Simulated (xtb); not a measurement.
H₄Al₂Br₂, singlet, from a rough starting geometry (GFN-xTB shapes and energies of metal compounds can be far from the true ones); GFN2-xTB run with xtb 6.7.1.

The xtb input:
```
$ xtb mol.xyz --gfn 2 --opt vtight --json

# file mol.xyz
8

Al     1.56452253     0.00675392    -0.01694085
Al    -1.64093923    -0.01389797    -0.02754699
Br     0.00216513     1.82226992    -0.00641106
H      2.33319447     0.01821493     1.38320849
H      2.27922669     0.01908300    -1.30943752
Br     0.02043937    -1.82174994    -0.01498390
H     -2.30754736     0.00147989     1.37430729
H     -2.28168153    -0.02510538    -1.40516032
```

Output, abridged:

```
   ID    Z sym.   atoms
    1   13 Al     1, 2
    2   35 Br     3, 6
    3    1 H      4, 5, 7, 8

           -------------------------------------------------
          |                Calculation Setup                |
           -------------------------------------------------

molecular fragmentation (1/2 indicates fragments):
11111112
# atoms in fragment 1/2:     7     1
 fragment masses (1/2) :      216.79        1.01
CMA distance (Bohr)    :   5.073
constraining FC (au)   :  0.0500

           -------------------------------------------------
          |                 G F N 2 - x T B                 |
           -------------------------------------------------

          ...................................................
          :                      SETUP                      :
          :.................................................:
          :  # basis functions                  44          :
          :  # atomic orbitals                  40          :
          :  # shells                           16          :
          :  # electrons                        24          :
          :  max. iterations                   250          :
          :  Hamiltonian                  GFN2-xTB          :
          :  restarted?                      false          :
          :  GBSA solvation                  false          :
          :  PC potential                    false          :
          :  electronic temp.          300.0000000     K    :
          :  accuracy                    1.0000000          :
          :  -> integral cutoff          0.2500000E+02      :
          :  -> integral neglect         0.1000000E-07      :
          :  -> SCF convergence          0.1000000E-05 Eh   :
          :  -> wf. convergence          0.1000000E-03 e    :
          :  Broyden damping             0.4000000          :
          :  net charge                          0          :
          :  unpaired electrons                  0          :
          ...................................................

 iter      E             dE          RMSdq      gap      omega  full diag
   1    -12.4310121 -0.124310E+02  0.213E+01    5.71       0.0  T
   2    -12.5355712 -0.104559E+00  0.144E+01    5.68       1.0  T
   3    -12.5258693  0.970185E-02  0.615E+00    5.19       1.0  T
   4    -12.5577833 -0.319140E-01  0.237E+00    5.18       1.0  T
   5    -12.5660128 -0.822946E-02  0.138E+00    5.48       1.0  T
[...]
         :: total energy             -12.523236131989 Eh    ::
 * total energy  :   -12.5232361 Eh     change       -0.4302994E-09 Eh
 * total energy  :   -12.5254845 Eh     change       -0.2248329E-02 Eh
 * total energy  :   -12.5259255 Eh     change       -0.4409924E-03 Eh
 * total energy  :   -12.5259364 Eh     change       -0.1090786E-04 Eh
 * total energy  :   -12.5259701 Eh     change       -0.3377086E-04 Eh
 * total energy  :   -12.5259665 Eh     change        0.3616763E-05 Eh
 * total energy  :   -12.5259732 Eh     change       -0.6723458E-05 Eh
 * total energy  :   -12.5259731 Eh     change        0.1750721E-06 Eh
 * total energy  :   -12.5259734 Eh     change       -0.3024625E-06 Eh
 * total energy  :   -12.5259734 Eh     change       -0.1440453E-08 Eh
   *** GEOMETRY OPTIMIZATION CONVERGED AFTER 10 ITERATIONS ***
         :: total energy             -12.525973367648 Eh    ::
[...]
     2  13 Al       3.496     0.442    91.759    19.520
     3  35 Br       1.590    -0.114   188.209    22.120
     4   1 H        0.884    -0.164     8.457     4.552
     5   1 H        0.884    -0.164     8.459     4.552
     6  35 Br       1.590    -0.115   188.211    22.120
     7   1 H        0.884    -0.164     8.459     4.553
     8   1 H        0.884    -0.164     8.459     4.553

 Mol. C6AA /au·bohr⁶  :       3336.144400
 Mol. C8AA /au·bohr⁸  :     195613.177783
 Mol. α(0) /au        :        101.489361

Wiberg/Mayer (AO) data.
largest (>0.10) Wiberg bond orders for each atom

 ---------------------------------------------------------------------------
     #   Z sym  total        # sym  WBO       # sym  WBO       # sym  WBO
 ---------------------------------------------------------------------------
     1  13 Al   3.309 --     4 H    0.881     5 H    0.881     3 Br   0.693
                             6 Br   0.693     2 Al   0.153
     2  13 Al   3.309 --     7 H    0.881     8 H    0.880     3 Br   0.693
                             6 Br   0.693     1 Al   0.153
     3  35 Br   1.499 --     2 Al   0.693     1 Al   0.693
     4   1 H    0.973 --     1 Al   0.881
     5   1 H    0.973 --     1 Al   0.881
     6  35 Br   1.499 --     1 Al   0.693     2 Al   0.693
     7   1 H    0.973 --     2 Al   0.881
     8   1 H    0.973 --     2 Al   0.880
 ---------------------------------------------------------------------------

Topologies differ in total number of bonds
Writing topology from bond orders to xtbtopo.mol

molecular dipole:
                 x           y           z       tot (Debye)
 q only:        0.000       0.000       0.001
   full:        0.000       0.000      -0.006       0.015
molecular quadrupole (traceless):
                xx          xy          yy          xz          yz          zz
 q only:       -0.429      -0.013       1.589       0.004      -0.003      -1.160
  q+dip:        3.130       0.084     -10.159      -0.021       0.019       7.029
   full:        6.829       0.077      -5.344       0.047       0.005      -1.484

optimized geometry written to: xtbopt.xyz

           -------------------------------------------------
          | TOTAL ENERGY              -12.525973367648 Eh   |
          | GRADIENT NORM               0.000047326512 Eh/α |
          | HOMO-LUMO GAP               5.808849500500 eV   |
           -------------------------------------------------

normal termination of xtb
```
